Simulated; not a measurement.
Results at the PBE0-D4/def2-TZVP geometry: size of the dipole moment (PBE/def2-TZVPP) 0.87 D; LUMO energy (PBE/def2-TZVPP) -2.05 eV; LUMO energy (B3LYP/def2-TZVPP) -1.59 eV.

Each molecule was computed in one conformer, which needn't be the lowest.

(1) Which molecule gave them?
A. `C[CH](C)[InH][CH](C)C`
B. `[CH3][In]([CH3])[C](C)(C)C`
C. `C[Se][InH][Cl]`
D. `O=C=[N][InH2]`

Results:

(1) A. The others give `O=C=[N][InH2]`: 3.64, -2.81, -2.40; `C[Se][InH][Cl]`: 1.34, -2.27, -1.85; `[CH3][In]([CH3])[C](C)(C)C`: 0.13, -1.65, -1.20.

B3LYP here is the variant with VWN-RPA as its local correlation; programs differ in this.

Wall-clock times of runs on species here: PBE0-D4/def2-TZVP vibrational analysis (2 runs), 26 s to 2.7 min each. They ran on 4 threads of Intel Xeon 6975P-C (where recorded). Some shared hosts; development build.
